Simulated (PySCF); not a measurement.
Lowest singlet excitation (eV) of eight silicon and germanium compounds: TDA-PBE beside TDA-B3LYP, computed with PySCF for isolated molecules in the bases named; differences from unrounded values. The eight are the first of their class met in an unordered collection, after screening for sound electronic states; none was chosen by its value. Each molecule has one DFT geometry for both levels.

| molecule | basis | TDA-B3LYP | TDA-PBE | difference |
|---|---|---|---|---|
| C₂H₆ClFSi₂, SMILES C=C(F)[Si@H]([SiH3])Cl | def2-SVPD | 5.84 | 5.20 | -0.64 |
| C2H10O2Si2, SMILES [SiH2](O)C(C)[SiH2]O | def2-SVPD | 6.36 | 5.70 | -0.66 |
| C₅H₁₀Si, SMILES C(=C)[SiH2]/C=C/C | def2-SVPD | 5.81 | 5.03 | -0.78 |
| C2H4ClFSi, SMILES C=C[Si@H](F)Cl | def2-SVPD | 6.33 | 5.63 | -0.69 |
| C4H5NSi, SMILES C1(C#N)=CC[SiH2]1 | def2-SVPD | 5.37 | 5.02 | -0.35 |
| Ge(H)(Br)(NH2)2 (BrGeH5N2), SMILES [NH2][GeH]([NH2])[Br] | def2-SVPD | 6.15 | 5.46 | -0.69 |
| Si(H)(PH2)3 (H7P3Si), SMILES P[SiH](P)P | def2-SVPD | 5.75 | 5.30 | -0.45 |
| CH₆ClFSi₃, SMILES F[Si@]1(Cl)C[SiH2][SiH2]1 | def2-SVPD | 5.11 | 4.80 | -0.31 |

TDA-PBE lies below TDA-B3LYP in 8 and above it in 0 of the eight; the mean signed difference is -0.57 and the largest -0.78 eV.
